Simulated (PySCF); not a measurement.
From one molecule to another.

First species: C7H11F.
SMILES: `C=C(F)C1CCCC1`

Second species: CH9NSSi2.
SMILES with atom numbers: `[CH3:1][S:2][SiH2:3][SiH2:4][NH2:5]` (hydrogens: H6, H7, H8 on C1; H9, H10 on Si3; H11, H12 on Si4; H13, H14 on N5)

Structure used (GFN2-xTB), in Å, numbered top down from 1:
```xyz
14
CH9NSSi2 angstrom
C     -3.1380   -0.1104   -0.0697
S     -1.6930   -0.8958    0.6986
Si    -0.1222    0.2475   -0.2292
Si     1.8841   -0.6119    0.4824
N      3.0254    0.4483   -0.2580
H     -3.1670    0.9408    0.2003
H     -3.0827   -0.2226   -1.1483
H     -4.0170   -0.6183    0.3128
H     -0.4273    1.6432    0.1257
H     -0.4276    0.1759   -1.6634
H      2.0009   -0.7150    1.9492
H      2.2295   -1.9267   -0.0636
H      2.9332    1.4436   -0.1341
H      4.0011    0.2010   -0.2247
```

Levels: PBE0/def2-SVPD for HOMO energy, LUMO energy, HOMO–LUMO gap and static isotropic polarisability; TDDFT PBE0/def2-SVPD for lowest singlet excitation; TDA PBE0/def2-SVPD for lowest triplet excitation (Tamm–Dancoff). Geometries: GFN2-xTB. Each species is one conformer at its optimised geometry, gas phase, non-relativistic unless stated. Electronic properties by PySCF.

The conformers computed, where there is a choice (atom-mapped SMILES and torsion angles):
- `[CH3:1][S:2][SiH2:3][SiH2:4][NH2:5]`: C1–S2–Si3–Si4 -177°, S2–Si3–Si4–N5 -177°, H–N5–Si4–Si3 52°, H–N5–Si4–Si3 -170°

The conformers of `C=C(F)C1CCCC1` aren't listed.

Values for the first species:

| Item | Value |
| --- | --- |
| HOMO energy | -7.27 eV |
| LUMO energy | 0.50 eV |
| HOMO–LUMO gap | 7.77 eV |
| Lowest singlet excitation | 6.83 eV |
| Lowest triplet excitation (Tamm–Dancoff) | 4.48 eV |
| Static isotropic polarisability | 81.7 au |

Q: Estimate the same properties for the second species, and the change in each.

A: 
```tsv
property	first	second	second less first
HOMO energy	-7.27 eV	-6.63 eV	+0.64 eV
LUMO energy	0.50 eV	-0.68 eV	-1.18 eV
HOMO–LUMO gap	7.77 eV	5.95 eV	-1.82 eV
lowest singlet excitation	6.83 eV	4.82 eV	-2.01 eV
lowest triplet excitation (Tamm–Dancoff)	4.48 eV	4.58 eV	+0.10 eV
static isotropic polarisability	81.7 au	99.5 au	+17.8 au
```

On the first: The vertical singlet–triplet gap S1 − T1 is 2.35 eV (TDDFT singlet less Tamm–Dancoff triplet; S1: HOMO→LUMO+1, weight 0.85; T1: HOMO→LUMO, weight 0.94). In wavenumbers S1 is 55100 cm⁻¹ (1 eV = 8065.54 cm⁻¹).

On the second: S1 lies 1.13 eV below the HOMO–LUMO gap; its leading configuration is HOMO→LUMO, weight 0.97. No computed singlet falls in the visible range (750 to 380 nm, 1.65 to 3.26 eV); S1 lies 1.56 eV above its blue end.

Run times: of two timed runs behind this (TDDFT PBE0/def2-SVPD; inputs of 14 to 19 atoms), the shorter took 31 s of wall time and the longer 53 s, on one thread of Intel Xeon Platinum 8259CL or Intel Xeon Platinum 8375C. The hosts were shared, so the times are rough.
